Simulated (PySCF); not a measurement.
Bonds: Zr1-C2, Zr1-C5, Zr1-C6, Zr1-C7, Zr1-C8, Zr1-Cl16, Zr1-Cl17, Zr1-Cl18, C2-C3, C2-C5, C2-C8, C3-O4, C5-C6, C6-C7, C7-C8. C3 carries H9, H10; O4 carries H11; C5 carries H12; C6 carries H13; C7 carries H14; C8 carries H15.

scalar relativity only through the core potential, a single conformation, one averaged value for each set of equivalent atoms, in vacuum. Geometry from PBE0-D3(BJ)/def2-SVP; σ from GIAO-KT2/pcSseg-1 (def2-TZVP on Zr); PySCF 2.14.

Referencing at the same level of theory: ¹³C, ¹H vs TMS; H2O for ¹⁷O; HCl for ³⁵Cl.

```json
{"atoms": "C2", "nucleus": "¹³C", "count": "1", "δ (ppm)": "128.8"}
{"atoms": "H11", "nucleus": "¹H", "count": "1", "δ (ppm)": "0.24"}
{"atoms": "C5/C8", "nucleus": "¹³C", "count": "2", "δ (ppm)": "113.9"}
{"atoms": "C3", "nucleus": "¹³C", "count": "1", "δ (ppm)": "64.1"}
{"atoms": "H12/H15", "nucleus": "¹H", "count": "2", "δ (ppm)": "?"}
{"atoms": "Cl16/Cl17/Cl18", "nucleus": "³⁵Cl", "count": "3", "δ (ppm)": "?"}
{"atoms": "C6/C7", "nucleus": "¹³C", "count": "2", "δ (ppm)": "111.7"}
{"atoms": "H9/H10", "nucleus": "¹H", "count": "2", "δ (ppm)": "4.61"}
{"atoms": "H13/H14", "nucleus": "¹H", "count": "2", "δ (ppm)": "6.36"}
{"atoms": "O4", "nucleus": "¹⁷O", "count": "1", "δ (ppm)": "?"}
```

**Question.** Fill in the missing shifts.

**Answer.** 
- H12/H15: 6.64 ppm, hydrogen on a carbon bonded to 2 C, Zr
- O4: 70.5 ppm, oxygen bonded to C, H
- Cl16/Cl17/Cl18: 494 ppm, chlorine bonded to Zr

Zr is described by an effective core potential, so it has no shielding of its own here; spin–orbit effects on the atoms bonded to it, which can be large, are absent, and the values of these neighbours are rough. OH/NH shifts are gas-phase values; hydrogen bonding in solution moves them, usually downfield. Shifts are as computed, not scaled to solution data. Of 1211 compounds with measured shifts, 218 miss one by over three times the rms of a fit or turn the order of signals round; such compounds aren't used in these exercises. The averaged Cl atoms aren't alike in the static structure (σ from 429 to 459 ppm); the average presumes fast exchange among these sites. Experimental scales use liquid or dissolved standards, which lie at an offset from isolated H2O (liquid H2O: subtract about 36 ppm).

Timing: the KT2/pcSseg-1 Zr:def2-TZVP NMR shielding run behind this (18 atoms in its input) took 5 min of wall time on one thread of Intel Xeon at 2.5 GHz, with a peak memory of 1.4 GiB. The host was shared with other jobs, which can slow a run.
